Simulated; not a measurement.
Molecule: CF2, net charge 0, triplet state. SMILES: F[C]F
Geometry: optimised at B3LYP-D3(BJ)/def2-TZVP.

Quantity: vertical electron affinity (to the doublet state of charge -1; a negative value means that the extra electron is unbound and the number depends on the basis; each state is the SCF solution reached for its spin), in eV. Cores are frozen in MP2, double hybrids, RPA and coupled cluster. Open shells: UHF or UKS. Spin-orbit coupling is left out. No relativistic terms. Only the aug- sets hold the full diffuse shells that anions need, so the other rows hang on the basis. Basis-set limits of correlation are two-point, X^-3; Hartree-Fock from the larger set. The bracket is a focal-point correction in the basis named.

RI-MP2/CBS(aug-cc-pVTZ,aug-cc-pVQZ)+[CCSD(T)-MP2]/aug-cc-pVTZ gives 1.80 eV.

Question: Another calculation gave 1.81 eV. Which level was it?
(A) wB97X/def2-TZVPD
(B) CAM-B3LYP/def2-TZVPD
(C) PBE0/def2-TZVPD
(D) r2SCAN/def2-TZVPD

Answer: B, CAM-B3LYP/def2-TZVPD. The others give 1.38 (r2SCAN), 1.67 (wB97X), 1.53 (PBE0) eV.
